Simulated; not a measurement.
Program: an electronic-structure code.

The input (input.yaml):

```yaml
crystal:
  periodic: [false, false, false]
  atoms:
    - { symbol: Hf, position_ang: [-0.090587, 0.17365, 0.072983] }
    - { symbol: "N", position_ang: [-0.172773, 0.302353, 2.081337] }
    - { symbol: H, position_ang: [-0.632392, 1.023186, 2.631476] }
    - { symbol: H, position_ang: [0.256751, -0.368333, 2.716728] }
    - { symbol: Cl, position_ang: [2.16887, 0.364609, -0.640571] }
    - { symbol: "N", position_ang: [-1.098626, 1.787312, -0.561377] }
    - { symbol: H, position_ang: [-2.08727, 1.810038, -0.805797] }
    - { symbol: H, position_ang: [-0.68989, 2.697117, -0.768543] }
    - { symbol: Cl, position_ang: [-1.255543, -1.766603, -0.65135] }
    - { symbol: H, position_ang: [1.89189, -2.197667, 1.385107] }
    - { symbol: H, position_ang: [1.255771, -2.611562, 1.453408] }
magnetization:
  spin_polarized: true
  initial_magnetization: 1
basis:
  gaussian: { orbitals: def2-SVP }
hamiltonian:
  xc: pbe0
neb:
  order_check: false
  images: 5
  f_tol: 0.05
  max_iterations: 8
  initial_path: linear
  final_atoms:
    - { symbol: Hf, position_ang: [0.04336368, -0.46864346, -0.22359913] }
    - { symbol: "N", position_ang: [0.59287248, 0.14032254, 2.03676556] }
    - { symbol: H, position_ang: [-0.25316964, 0.19532371, 2.60565005] }
    - { symbol: H, position_ang: [1.11789431, 1.0081871, 2.16203248] }
    - { symbol: Cl, position_ang: [2.43147762, -0.30062627, -0.43544583] }
    - { symbol: "N", position_ang: [-1.1604776, 1.15306205, -0.06141298] }
    - { symbol: H, position_ang: [-1.88470253, 1.32103832, -0.75993251] }
    - { symbol: H, position_ang: [-1.10407283, 1.97200268, 0.53925178] }
    - { symbol: Cl, position_ang: [-0.78414892, -1.37906529, -2.24642781] }
    - { symbol: H, position_ang: [-0.61821877, -1.82411546, 0.85563191] }
    - { symbol: H, position_ang: [1.1653832, -0.60338592, 2.44088749] }
```

Launched with:

```bash
$ dft run input.yaml --threads 4 --pin off --max-ram 5120MiB --backend cpu --events-out ev --progress --plain --runs-dir out
```

Task: What does the program answer?

Result: The input was rejected before any iteration.

```
Error: a molecule whose nuclei and cores have a total charge of 66 cannot have a net charge of 0 together with 1 unpaired electrons
```

Timing: the PBE0/def2-SVP path search behind this (11 atoms in its input) lasted 0.05 s of wall time on 4 threads of Intel Xeon Platinum 8259CL (Skylake/Cascade Lake), with a peak memory of 0.054 GiB. The host was shared, and the program was a development build.
